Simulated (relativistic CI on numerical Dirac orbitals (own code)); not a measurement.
# What each ingredient does to the levels of Ac LXXXII

Base calculation: Dirac-Coulomb-Breit CI, orbitals from a KLI potential per configuration, QED by a radiative potential, unscaled Slater integrals.

Configurations in the expansion (outside the closed core 1s2): 2s2 2p4, 2s 2p5, 2p6, 2s2 2p3 3s, 2p5 3s, 2s2 2p3 3p, 2p5 3p, 2s2 2p3 3d, 2p5 3d, 2s 2p4 3s, 2s 2p4 3p, 2s 2p4 3d, 2s2 2p3 4s, 2s2 2p3 4p, 2s2 2p3 4d, 2s2 2p3 4f. Levels of other configurations are missing.

Variants: (1) QED terms removed; (2) one mean potential for all configurations. Shifts of the energy above 2s2 2p4 3P_2, in eV, for the lowest level and the first level of each name with at least 55 % of one term (blank where a level changes its place among those of its configuration and J or its character, or is not in the variant):

| Level | Base | Δ(1) | Δ(2) |
| --- | --- | --- | --- |
| 2s2 2p4 3P_2 | 0.0 | 0.0 | 0.0 |
| 2s2 2p4 1S_0 | 81.3 | 0.0 | 0.0 |
| 2s2 2p4 3P_1 | 3355.1 | -1.0 | +0.1 |
| 2s2 2p4 1D_2 | 3372.8 | -1.0 | +0.2 |
| 2s 2p5 3P°_2 | 3907.8 | +33.2 | +0.4 |
| 2s 2p5 1P°_1 | 4019.6 | +33.2 | +0.4 |
| 2s2 2p4 3P_0 | 6772.9 | -1.6 | +0.3 |
| 2s 2p5 3P°_0 | 7282.0 | +32.3 | +0.4 |
| 2s 2p5 3P°_1 | 7324.8 | +32.3 | +0.4 |
| 2p6 1S_0 | 7975.9 | +66.2 | +0.9 |
| 2s2 2p3 3p 3P_0 | 13677.5 | +4.9 | -2.2 |
| 2s2 2p3 3d 3P°_0 | 13776.3 | +7.2 | -3.2 |
| 2s2 2p3 3s 3S°_1 | 15827.2 | -5.2 | -0.7 |
| 2s2 2p3 3s 3D°_3 | 15834.7 | -5.2 | -0.8 |
| 2s2 2p3 3s 1D°_2 | 15847.1 | -5.2 | -0.7 |
| 2s2 2p3 3s 3P°_0 | 15910.2 | -5.1 | -1.3 |
| 2s2 2p3 3s 3P°_1 | 15913.6 | -5.2 | -1.3 |
| 2s2 2p3 3p 3D_1 | 16067.5 | +4.6 | -1.3 |
| 2s 2p4 3s 5P_3 | 16289.1 | +29.2 | -1.5 |
| 2s 2p4 3s 3P_2 | 16330.5 | +29.0 | -1.4 |
| 2s 2p4 3s 3S_1 | 16434.9 | +29.2 | -2.1 |
| 2s 2p4 3s 1S_0 | 16486.9 | +28.9 | -2.0 |

At this charge energies of transitions that change n are usually good to better than 1 %, and those within a shell (Δn = 0) to a few per cent.

Ionisation energy from the two ground configurations alone: base 24334.6 eV; QED terms removed 24341.9 eV. The NIST ASD value (theoretical) is 24340 eV.

LS names give the leading component of a level, which can be under half, so a name can repeat, a term be missing and a line seem to break the LS rules.

Run times: 3 timed runs behind this needed 0.47 to 1.5 s of wall time each, on one thread (processor not recorded).
